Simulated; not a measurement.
`N[SiH](F)[CH2][AlH2]` and `N[SiH](F)P` differ in one atom or group.

PBE0-D4/def2-TZVP geometries, multiplicity 1. Each molecule was computed in one conformer, which needn't be the lowest.

```tsv
property	`N[SiH](F)[CH2][AlH2]`
HOMO–LUMO gap (B3LYP/def2-TZVPP) / eV	6.97
size of the dipole moment (B3LYP/def2-TZVPP) / D	3.50
HOMO energy (PBE/def2-TZVPP) / eV	-6.31
HOMO energy (PBE0/def2-TZVPP) / eV	-7.53
LUMO energy (PBE/def2-TZVPP) / eV	-0.92
HOMO energy (B3LYP/def2-TZVPP) / eV	-7.30
```

(1) Give the same properties after the change, and the shifts. (Best estimate.)

## Answers

(1) The calculation gave: 
```
                                        property  `N[SiH](F)P`  shift
           HOMO–LUMO gap (B3LYP/def2-TZVPP) / eV          7.39   0.42
size of the dipole moment (B3LYP/def2-TZVPP) / D          1.88  -1.62
               HOMO energy (PBE/def2-TZVPP) / eV         -6.40  -0.09
              HOMO energy (PBE0/def2-TZVPP) / eV         -7.56  -0.03
               LUMO energy (PBE/def2-TZVPP) / eV         -0.52   0.40
             HOMO energy (B3LYP/def2-TZVPP) / eV         -7.34  -0.04
```

Dipoles are sizes alone; their direction can turn.

B3LYP here is the variant with VWN-RPA as its local correlation; programs differ in this.

Positive LUMOs are unbound, so they and the gaps depend on the basis.

Wall-clock times of runs on species here (9 to 12 atoms): PBE0-D4/def2-TZVPP single point (2 runs), 1.3 to 7 s each on 2 to 4 threads; PBE0-D4/def2-TZVP relaxation (2 runs), 16 to 83 s each on 2 to 4 threads; PBE0-D4/def2-TZVP vibrational analysis, 3.6 min on 2 threads. They ran on AMD EPYC 9R45 or Arm Neoverse N1. The hosts were shared, so the times are rough. The program was a development build.
